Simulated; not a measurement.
Isolated molecules relaxed with PBE0-D4/def2-TZVP; ΔE leaves out vibrations. CBS: MP2 limit from def2 TZ/QZ plus the TZ coupled-cluster correction, frozen cores. This one scheme is used for every species. For Br outer-core shells are correlated without core-valence functions, which leaves a few kJ/mol of doubt a bond. Scalar relativity is left out up to krypton. One conformer a species, not always the lowest.

Reaction (substitution at a C–N bond): `NC(F)[SiH2]O` + HBr → `O[SiH2]C(F)Br` + NH₃

| species | CCSD(T)/def2-TZVPP energy (Eh) |
| --- | --- |
| `NC(F)[SiH2]O` | -560.28214 |
| HBr | -2573.30857 |
| `O[SiH2]C(F)Br` | -3077.11025 |
| NH₃ | -56.47595 |

Q: Work out ΔE.

A: ΔE = (-3077.11025) + (-56.47595) − (-560.28214) − (-2573.30857) = 0.00451 Eh = +11.8 kJ/mol. CCSD(T)/CBS gives +8.8 kJ/mol.

Largest T1 diagnostic among the species: 0.012.

In def2-TZVPP, CCSD(T) changes the Hartree–Fock value by −8.9 kJ/mol (the triples alone add −2.2 kJ/mol) and MP2 changes it by −12.6 kJ/mol. The D4 term adds −3.1 kJ/mol with B3LYP and −1.5 kJ/mol with PBE0; it sums over pairs of atoms, weighted by their polarisabilities, and B3LYP, whose exchange is more repulsive, gets the larger term.

B3LYP here is the variant with VWN-RPA as its local correlation; programs differ in this.

Wall times of runs on species here (2 to 11 atoms): PBE0-D4/def2-TZVPP single point (4 runs), 0.46 to 3.6 s each; CCSD(T)/def2-TZVPP single point (4 runs), 0.89 s to 4.1 min each. They ran on 2 to 4 threads of AMD EPYC 7R13 or Arm Neoverse V1. The hosts were shared, and the program was a development build.
